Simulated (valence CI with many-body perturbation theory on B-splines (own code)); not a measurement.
Level structure of Bk90+

Computed by relativistic CI+MBPT: five valence electrons over a frozen Dirac-Fock core [He], a basis of 9 s, 9 p, 8 d, 6 f, 3 g, 1 h functions for each j, with the one-electron correlation potential Σ1 (screened to all orders), the two-electron term Σ2, the three-electron term Σ3, Breit, model QED; selected single and double excitations, second order for the rest (own B-spline code, finite nucleus).

The last digits are not significant, and no measured levels were compared; by estimate large intervals hold to a few tenths of a per cent, small ones and those within an open d or f shell to about a per cent. Among the levels kept, up to 1500 cm⁻¹ of a level comes from second order outside the variational space, and about a tenth of that is noise between levels of different J, which matters for small intervals.

Levels 1 to 45 of 83, with energies above the lowest level, (2s^2 2p1/2^2 2p3/2) J=3/2. "Leading %" is the weight of the configuration and term that name the level; weights of strongly mixed levels are sums over their largest components and can fall short. In the jj column 3d3/2^4 stands for four electrons in 3d with j = 3/2. Lifetimes count E1, E2, E3, M1 and M2 decay at the calculated energies, and are blank where another channel may lead or the interval is too uncertain; long ones can be off by a factor of two.

| No. | Configuration | Term | J | E (× 10³ cm⁻¹) | Leading % | g | Second component | Lifetime | Leading jj |
| --- | --- | --- | --- | --- | --- | --- | --- | --- | --- |
| 1 | 2s2.2p3 | 2P° | 3/2 | 0.00 | 50 | 1.276 | 28 % 2s2.2p3 2D° |  | 2s^2 2p1/2^2 2p3/2 (100 %) |
| 2 | 2s2.2p3 | 4S° | 3/2 | 41509 | 56 | 1.410 | 44 % 2s2.2p3 2D° | 863 fs | 2s^2 2p1/2 2p3/2^2 (100 %) |
| 3 | 2s2.2p3 | 2D° | 5/2 | 41665 | 100 | 1.130 |  | 4.67 ps | 2s^2 2p1/2 2p3/2^2 (100 %) |
| 4 | 2s2.2p3 | 2P° | 1/2 | 42362 | 100 | 0.569 |  | 1.62 ps | 2s^2 2p1/2 2p3/2^2 (100 %) |
| 5 | 2s.2p4 | 4P | 5/2 | 45913 | 68 | 1.403 | 32 % 2s.2p4 2D | 19.2 fs | 2s 2p1/2^2 2p3/2^2 (100 %) |
| 6 | 2s.2p4 | 2S | 1/2 | 47197 | 66 | 1.925 | 23 % 2s.2p4 4P | 5.75 fs | 2s 2p1/2^2 2p3/2^2 (100 %) |
| 7 | 2s.2p4 | 2P | 3/2 | 47210 | 54 | 1.143 | 34 % 2s.2p4 2D | 2.97 fs | 2s 2p1/2^2 2p3/2^2 (100 %) |
| 8 | 2s2.2p3 | 2P° | 3/2 | 84058 | 50 | 1.265 | 28 % 2s2.2p3 2D° | 298 fs | 2s^2 2p3/2^3 (99 %) |
| 9 | 2s.2p4 | 4P | 3/2 | 87824 | 87 | 1.570 | 9 % 2s.2p4 2D | 5.99 fs | 2s 2p1/2 2p3/2^3 (100 %) |
| 10 | 2s.2p4 | 2D | 5/2 | 88169 | 68 | 1.253 | 32 % 2s.2p4 4P | 6.06 fs | 2s 2p1/2 2p3/2^3 (100 %) |
| 11 | 2s.2p4 | 2P | 1/2 | 89073 | 66 | 1.305 | 34 % 2s.2p4 4P | 2.49 fs | 2s 2p1/2 2p3/2^3 (100 %) |
| 12 | 2s.2p4 | 2D | 3/2 | 89089 | 57 | 0.962 | 42 % 2s.2p4 2P | 2.52 fs | 2s 2p1/2 2p3/2^3 (100 %) |
| 13 | 2p5 | 2P° | 3/2 | 93949 | 99 | 1.271 |  | 2.02 fs | 2p1/2^2 2p3/2^3 (99 %) |
| 14 | 2s2.2p2.3s | 4P | 1/2 | 120040 | 45 | 1.967 | 33 % 2s2.2p2.3s 2S | 1.03 fs | 2s^2 2p1/2^2 3s (100 %) |
| 15 | 2s2.2p2.3p | 2P° | 1/2 | 121380 | 48 | 0.626 | 37 % 2s2.2p2.3p 4D° | 67.7 fs | 2s^2 2p1/2^2 3p1/2 (100 %) |
| 16 | 2s.2p4 | 4P | 1/2 | 130950 | 42 | 1.881 | 34 % 2s.2p4 2S | 2.94 fs | 2s 2p3/2^4 (100 %) |
| 17 | 2s2.2p2.3p | 2P° | 3/2 | 133760 | 36 | 1.307 | 19 % 2s2.2p2.3p 4D° | 29.0 fs | 2s^2 2p1/2^2 3p3/2 (100 %) |
| 18 | 2s2.2p2.3d | 2D | 3/2 | 134750 | 44 | 0.771 | 32 % 2s2.2p2.3d 4F | 1.25 fs | 2s^2 2p1/2^2 3d3/2 (100 %) |
| 19 | 2p5 | 2P° | 1/2 | 135880 | 100 | 0.569 |  | 1.50 fs | 2p1/2 2p3/2^4 (100 %) |
| 20 | 2s2.2p2.3d | 2D | 5/2 | 137630 | 38 | 1.175 | 18 % 2s2.2p2.3d 4D | 220 as | 2s^2 2p1/2^2 3d5/2 (100 %) |
| 21 | 2s2.2p2.3s | 4P | 3/2 | 161840 | 88 | 1.629 | 10 % 2s2.2p2.3s 2P | 1.74 fs | 2s^2 2p1/2 2p3/2 3s (100 %) |
| 22 | 2s2.2p2.3s | 2P | 1/2 | 161960 | 67 | 1.270 | 33 % 2s2.2p2.3s 4P | 772 as | 2s^2 2p1/2 2p3/2 3s (100 %) |
| 23 | 2s2.2p2.3s | 2D | 5/2 | 161980 | 66 | 1.271 | 34 % 2s2.2p2.3s 4P | 1.54 fs | 2s^2 2p1/2 2p3/2 3s (100 %) |
| 24 | 2s2.2p2.3s | 2D | 3/2 | 162070 | 64 | 0.913 | 35 % 2s2.2p2.3s 2P | 811 as | 2s^2 2p1/2 2p3/2 3s (100 %) |
| 25 | 2s2.2p2.3p | 4P° | 1/2 | 163150 | 50 | 1.713 | 28 % 2s2.2p2.3p 4D° | 102 fs | 2s^2 2p1/2 2p3/2 3p1/2 (100 %) |
| 26 | 2s2.2p2.3p | 4D° | 3/2 | 163190 | 53 | 1.094 | 23 % 2s2.2p2.3p 2D° | 88.1 fs | 2s^2 2p1/2 2p3/2 3p1/2 (100 %) |
| 27 | 2s2.2p2.3p | 2F° | 5/2 | 163260 | 51 | 1.005 | 30 % 2s2.2p2.3p 2D° | 74.0 fs | 2s^2 2p1/2 2p3/2 3p1/2 (100 %) |
| 28 | 2s2.2p2.3p | 2P° | 3/2 | 163890 | 43 | 1.270 | 23 % 2s2.2p2.3p 2D° | 49.0 fs | 2s^2 2p1/2 2p3/2 3p1/2 (99 %) |
| 29 | 2s.2p3.3s | 4P° | 5/2 | 165800 | 49 | 1.545 | 24 % 2s.2p3.3s 6S° | 2.04 fs | 2s 2p1/2^2 2p3/2 3s (100 %) |
| 30 | 2s.2p3.3s | 2P° | 3/2 | 166160 | 36 | 1.375 | 22 % 2s.2p3.3s 4S° | 876 as | 2s 2p1/2^2 2p3/2 3s (99 %) |
| 31 | 2s.2p3.3s | 2P° | 1/2 | 166950 | 44 | 0.814 | 29 % 2s.2p3.3s 4D° | 732 as | 2s 2p1/2^2 2p3/2 3s (100 %) |
| 32 | 2s.2p3.3s | 2P° | 3/2 | 167080 | 40 | 1.350 | 20 % 2s.2p3.3s 4S° | 1.44 fs | 2s 2p1/2^2 2p3/2 3s (100 %) |
| 33 | 2s.2p3.3p | 2D | 5/2 | 167220 | 27 | 1.280 | 19 % 2s.2p3.3p 4D | 568 as | 2s 2p1/2^2 2p3/2 3p1/2 (100 %) |
| 34 | 2s.2p3.3p | 4P | 3/2 | 167250 | 30 | 1.604 | 19 % 2s.2p3.3p 6P | 1.45 fs | 2s 2p1/2^2 2p3/2 3p1/2 (100 %) |
| 35 | 2s.2p3.3p | 2P | 1/2 | 168270 | 37 | 1.256 | 19 % 2s.2p3.3p 4P | 500 as | 2s 2p1/2^2 2p3/2 3p1/2 (100 %) |
| 36 | 2s.2p3.3p | 2D | 3/2 | 168280 | 36 | 0.943 | 20 % 2s.2p3.3p 4F | 754 as | 2s 2p1/2^2 2p3/2 3p1/2 (100 %) |
| 37 | 2s2.2p2.4s | 4P | 1/2 | 175100 | 45 | 1.982 | 33 % 2s2.2p2.4s 2S | 1.44 fs | 2s^2 2p1/2^2 4s (100 %) |
| 38 | 2s2.2p2.3p | 4D° | 5/2 | 175430 | 51 | 1.389 | 36 % 2s2.2p2.3p 4P° | 28.2 fs | 2s^2 2p1/2 2p3/2 3p3/2 (100 %) |
| 39 | 2s2.2p2.3p | 2P° | 1/2 | 175470 | 37 | 1.539 | 29 % 2s2.2p2.3p 4P° | 26.5 fs | 2s^2 2p1/2 2p3/2 3p3/2 (100 %) |
| 40 | 2s2.2p2.3p | 2D° | 3/2 | 175510 | 53 | 1.069 | 19 % 2s2.2p2.3p 2P° | 25.6 fs | 2s^2 2p1/2 2p3/2 3p3/2 (100 %) |
| 41 | 2s2.2p2.3p | 2F° | 7/2 | 175530 | 66 | 1.187 | 34 % 2s2.2p2.3p 4D° | 25.4 fs | 2s^2 2p1/2 2p3/2 3p3/2 (100 %) |
| 42 | 2s2.2p2.4p | 2P° | 1/2 | 175630 | 47 | 0.644 | 37 % 2s2.2p2.4p 4D° | 2.59 fs | 2s^2 2p1/2^2 4p1/2 (99 %) |
| 43 | 2s2.2p2.3p | 4S° | 3/2 | 175820 | 35 | 1.414 | 28 % 2s2.2p2.3p 2D° | 29.8 fs | 2s^2 2p1/2 2p3/2 3p3/2 (100 %) |
| 44 | 2s2.2p2.3p | 2D° | 5/2 | 175880 | 68 | 1.146 | 14 % 2s2.2p2.3p 2F° | 26.2 fs | 2s^2 2p1/2 2p3/2 3p3/2 (100 %) |
| 45 | 2s2.2p2.3p | 2P° | 1/2 | 176190 | 87 | 0.570 | 8 % 2s2.2p2.3p 4D° | 18.0 fs | 2s^2 2p1/2 2p3/2 3p3/2 (99 %) |

The ionisation energy to 2s2.2p2 3P_0 of the next ion comes out as 29793 eV (NIST: 29800 ± 300 eV (theoretical)). All 83 levels together are meant to be complete up to 183660 × 10³ cm⁻¹.

The calculation behind this took 2.8 min on one thread of Arm Neoverse V1. The host was shared, so the time is rough.
